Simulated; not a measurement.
Cartesian coordinates (Å):
```xyz
13

N      0.0000     0.0000     0.0000
Al    -1.2184     1.9591     1.1028
Al     0.8019     2.3453    -0.6286
Al    -0.8020    -2.3455     0.6286
Al     1.5485    -1.3741     1.5006
Al    -1.5488     1.3744    -1.5009
Al     1.2913     1.2861     1.7938
Al    -0.7570    -0.3398     2.4189
Al     1.2184    -1.9591    -1.1028
Al    -1.2913    -1.2861    -1.7938
Al     0.7569     0.3398    -2.4187
Al     2.5123     0.2854    -0.3827
Al    -2.5119    -0.2853     0.3826
```
Charge +1, spin multiplicity 1.

What is the computed vertical ionisation energy (Delta-SCF), HOMO, vertical electron affinity (Delta-SCF), total energy, HOMO–LUMO gap, LUMO and charge on the central atom (Mulliken) (PBE0-D3(BJ)/def2-SVPD // B3LYP-D3(BJ)/def2-SVP)?


```json
{
 "vertical ionisation energy (Delta-SCF)": "10.12 eV",
 "HOMO": "-8.91 eV",
 "vertical electron affinity (Delta-SCF)": "5.43 eV",
 "total_energy": "-80588.39 eV",
 "HOMO–LUMO gap": "2.40 eV",
 "LUMO": "-6.51 eV",
 "charge on the central atom (Mulliken)": "-0.89 e"
}
```
